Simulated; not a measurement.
All-electron atom: Rf I in [Rn] 5f14 6d(up 1, down 1) 7s(up 1, down 1) (spins set by hand, not the high-spin state).

Calculated with a radial shooting solver on a logarithmic mesh with Libxc functionals: scalar-relativistic Kohn-Sham, PBE, spin-polarised, spherical densities, point nucleus.

Energy parts (eV):
| part | energy |
|---|---|
| total | -1048312.93 |
| kinetic | 1322775.97 |
| electron-nucleus | -2736880.00 |
| Hartree | 381939.71 |
| exchange-correlation | -16148.61 |

Orbitals (lengths in bohr, moments of r in powers of bohr):
orbital,occ.,eigenvalue (eV),<1/r>
1s,2,-158316.9,158.3
2s,2,-31110.21,37.30
2p,6,-24408.42,28.35
3s,2,-8149.935,13.49
3p,6,-6342.211,11.04
3d,10,-5088.436,10.07
4s,2,-2221.192,5.905
4p,6,-1635.303,4.963
4d,10,-1157.389,4.466
4f,14,-686.7822,4.123
5s,2,-526.1709,2.754
5p,6,-336.3662,2.302
5d,10,-169.4204,1.942
6s,2,-77.6482,1.176
6p,6,-33.3806,0.8876
5f,14,-17.4538,1.406
7s,2,-5.8685,0.3829
6d,2,-2.1298,0.4663

The highest occupied level is 6d at -2.130 eV. The density falls to 0.001 e/bohr^3 at r = 4.98 bohr. Summed over all electrons, <r^2> = 88.72 bohr^2, which gives a Langevin (diamagnetic) susceptibility term of -70.3 x 10^-6 cm^3/mol.

Cost: the calculation behind this took 5.9 s (wall time) on one thread (processor not recorded).
